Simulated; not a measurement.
Program: an electronic-structure code.

input.yaml

```yaml
crystal:
  periodic: [false, false, false]
  atoms:
    - { symbol: Ge, position_ang: [-0.061624, -0.109884, -0.078042] }
    - { symbol: Ge, position_ang: [0.057056, 0.705698, 2.281993] }
    - { symbol: H, position_ang: [-1.567589, 0.689253, 2.810874] }
    - { symbol: H, position_ang: [0.531378, -0.41104, 3.184047] }
    - { symbol: H, position_ang: [0.642219, 2.11612, 2.360077] }
    - { symbol: O, position_ang: [1.393842, 0.420924, -0.991572] }
    - { symbol: H, position_ang: [1.770086, 1.211772, -0.887841] }
    - { symbol: H, position_ang: [-1.21355, 0.609659, -0.471908] }
    - { symbol: O, position_ang: [-0.262734, -1.8577, -0.275826] }
    - { symbol: H, position_ang: [-0.827166, -2.63073, -0.436481] }
basis:
  gaussian: { orbitals: def2-SVP }
hamiltonian:
  xc: hf
md:
  timestep: 1.0
  n_steps: 25
  ensemble: npt_langevin
  temperature: 1500.0
  initial_velocities: maxwell_boltzmann
  seed: 926240
  friction: 0.01
  pressure: 1.0
```

Launched with:

```bash
$ dft run input.yaml --threads 4 --pin off --max-ram 5120MiB --backend cpu --events-out ev --progress --plain --runs-dir out
```

Task: What happens when this is run?

Result: The program refused the input.

```
Error: invalid value for `basis.gaussian`: such a run doesn't read md.pressure; remove what it names
```

The run behind this (10 atoms in its input) lasted 0.02 s of wall time on 4 threads of Arm Neoverse V2. The host was shared, and the program was a development build.
